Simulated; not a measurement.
System: C4H7O, net charge -1, singlet state. It need not be the lowest isomer of its formula. Whether it binds its extra electron was not tested at this geometry. 
Coordinates optimised at B3LYP-D3(BJ)/def2-TZVP:
SMILES: CC(C)[C-]=O
```xyz
12

C     -0.9446    -1.0372    -0.4748
C      0.2879    -0.1471    -0.4254
C      1.5656    -0.8922    -0.0785
C      0.1083     1.1234     0.6000
O     -1.0502     1.5436     0.6199
H     -1.0338    -1.6115     0.4561
H     -1.8319    -0.3993    -0.5486
H     -0.9478    -1.7565    -1.3044
H      0.4173     0.3559    -1.3968
H      1.8487    -1.6553    -0.8148
H      2.3870    -0.1748     0.0271
H      1.4590    -1.3894     0.8940
```
Charge -1, spin multiplicity 1.

Basis-set convergence of Hartree-Fock and CCSD correlation energies (hartree) with the program. Cores are frozen in the correlated levels unless marked. No spin-orbit coupling. No relativistic terms. This anion needs diffuse functions, which these sets lack.

```tsv
basis	functions	E(HF)	E(corr, CCSD)
cc-pVDZ	105	-230.33571	-0.79956
cc-pVTZ	248	?	?
```

Problem. Complete the blanks.

Solution. 
- cc-pVTZ, E(HF): -230.40873
- cc-pVTZ, E(corr, CCSD): -0.96355
